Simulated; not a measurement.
A geometry optimisation was started from the structure below. BeH2 (intended: SMILES [BeH2]), every atom displaced at random, sigma 0.20 A.

```xyz
3

Be    -0.1105     0.0125    -0.0488
H      0.4619    -0.7009     0.9236
H     -0.3515     0.6884    -0.8747
```
Charge 0, spin multiplicity 1.

Calculation: CCSD(T)/def2-TZVP, restricted, no frozen orbitals.

After 4 energy evaluations the energy has fallen by 63.4 kJ/mol and the intended bonds are there. The end point (D∞h): minimum.

Final geometry:
Bond lengths (Å): Be1–H2 1.334, Be1–H3 1.334; angles (°): H2–Be1–H3 180.0.

Bonds are judged by distance (1.2 times the sum of covalent radii, 1.32 for bridging hydrogen, 1.5 where pieces are held stiffly; atoms across a flat four-ring of two O, N, S or halogen bridges, and doubly bridged s-block atoms, are not joined).
